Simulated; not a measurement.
Values are calculated unless marked as measured or tabulated.
Kinetic energies: the exact non-interacting value of the Kohn-Sham orbitals and orbital-free approximations, in hartree. Species: Og [Rn] 5f14 6d10 7s2 7p6; Ti4+ [Ar]; Fr [Rn] 7s1; Ac2+ [Rn] 7s1; Sn2+ [Kr] 4d10 5s2. Code: a radial shooting solver on a logarithmic mesh with Libxc functionals. Model: non-relativistic Kohn-Sham, exchange-only LDA, spin-polarised, spherical densities, point nucleus. Every spin shell is full or empty, so the densities are truly spherical. Functionals are evaluated on that one density, not self-consistently.

\begin{tabular}{lrrrrr}
functional & Og & Ti4+ & Fr & Ac2+ & Sn2+ \\ \hline
exact & 46303.5 & 842.294 & 22461.2 & 23706.6 & 6014.47 \\
Thomas-Fermi & 44415 & 784.40 & 21455 & 22652 & 5696.2 \\
TF + vW & 58788 & 1250.2 & 29180 & 30745 & 8194.0 \\
TF + vW/5 & 47289 & 877.55 & 23000 & 24271 & 6195.8 \\
LC94 & 46316 & 842.35 & 22469 & 23715 & 6018.6 \\
revAPBEK & 46371 & 845.78 & 22504 & 23751 & 6032.5 \\
Perdew 92 & 46015 & 836.25 & 22315 & 23553 & 5974.3 \\
Thakkar & 45890 & 839.65 & 22284 & 23518 & 5980.1 \\
DePristo-Kress & 46203 & 841.90 & 22419 & 23662 & 6008.8 \\
Ernzerhof & 46090 & 840.50 & 22358 & 23598 & 5990.4 \\
\end{tabular}

Run times: 5 timed runs behind this needed 0.18 to 0.52 s of wall time each (median 0.44 s), on one thread (processor not recorded).
